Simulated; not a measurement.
**Abstraction of H: CHClF2 + SbH(CH2)(CH3) → CClF2 + SbH(CH3)2**

Gas-phase species: CHClF2 (difluorochloromethane) `FC(F)Cl`, singlet; SbH(CH2)(CH3), doublet; CClF2 `F[C](F)Cl`, doublet; SbH(CH3)2, singlet. A radical takes H: the energy is the difference in strength between two C–H bonds in different surroundings.

Shapes, held fixed at every level: PBE0-D4/def2-TZVP. Flexible molecules stand in one conformer, not always the lowest. Programs: an electronic-structure code. The zero-point and thermal change to 298 K, harmonic and unscaled (PBE0-D4/def2-TZVP), is +2.1 kJ/mol.

```json
{"level": "SPW92/def2-TZVPP", "kind": "LDA", "ΔH(298 K) (kJ/mol)": "-16.9", "less CCSD(T)/def2-TZVPP": "-17.4", "core time (sum over the molecules)": "10 s"}
{"level": "r2SCAN-D4/def2-TZVPP", "kind": "meta-GGA", "ΔH(298 K) (kJ/mol)": "-6.8", "less CCSD(T)/def2-TZVPP": "-7.3", "core time (sum over the molecules)": "44 s"}
{"level": "B3LYP-D4/def2-TZVPP", "kind": "global hybrid", "ΔH(298 K) (kJ/mol)": "-6.8", "less CCSD(T)/def2-TZVPP": "-7.3", "core time (sum over the molecules)": "31 s"}
{"level": "BHLYP-D4/def2-TZVPP", "kind": "global hybrid", "ΔH(298 K) (kJ/mol)": "-0.4", "less CCSD(T)/def2-TZVPP": "-0.9", "core time (sum over the molecules)": "29 s"}
{"level": "PBE0-D4/def2-TZVPP", "kind": "global hybrid", "ΔH(298 K) (kJ/mol)": "-8.4", "less CCSD(T)/def2-TZVPP": "-8.9", "core time (sum over the molecules)": "25 s"}
{"level": "wB97X-V/def2-TZVPP", "kind": "range-separated hybrid", "ΔH(298 K) (kJ/mol)": "-6.6", "less CCSD(T)/def2-TZVPP": "-7.1", "core time (sum over the molecules)": "65 s"}
{"level": "CCSD/def2-SVP", "kind": "coupled cluster or CI", "ΔH(298 K) (kJ/mol)": "-3.9", "less CCSD(T)/def2-TZVPP": "-4.4", "core time (sum over the molecules)": "–"}
{"level": "CCSD(T)/def2-TZVPP", "kind": "coupled cluster or CI", "ΔH(298 K) (kJ/mol)": "+0.5", "less CCSD(T)/def2-TZVPP": "0.0", "core time (sum over the molecules)": "–"}
```

The highest level, CCSD(T)/def2-TZVPP, gives ΔH(298 K) = +0.5 kJ/mol; the levels span -16.9 to +0.5. That is about zero within the method's error. They disagree on the sign: 1 of 8 are positive. The column of differences is taken from that level and isn't an error. No measured value is set beside it here. Open shells run unrestricted. For atoms past krypton def2 sets carry core potentials with scalar relativity. Outer-core shells of Sb are correlated, in sets that cover them unevenly. Core time is wall time times threads, on shared x86 and Arm servers, and rough.

Time and hardware: 36 timed runs behind this (inputs of 4 to 10 atoms) needed 0.55 s to 4.9 min of wall time each (median 3.5 s), on 2 to 4 threads of Arm Neoverse V1 (where recorded). Of these: PBE0-D4/def2-TZVPP single point (4 runs), 1.4 to 3.5 s each; BHLYP-D4/def2-TZVPP single point (4 runs), 1.5 to 4.2 s each; r2SCAN-D4/def2-TZVPP single point (4 runs), 2.1 to 6.5 s each; CCSD(T)/def2-SVP single point (4 runs), 0.95 to 10 s each; CCSD(T)/def2-TZVPP single point (4 runs), 12 s to 4.9 min each; PBE0-D4/def2-TZVP vibrational analysis (4 runs), 28 s to 1.8 min each. Launch command of the longest: `dft run in.yaml --threads 4 --pin off --events-out ev --progress --plain --max-ram 10444MiB`. This isn't a like-for-like benchmark. Some hosts were shared, and the program was a development build.
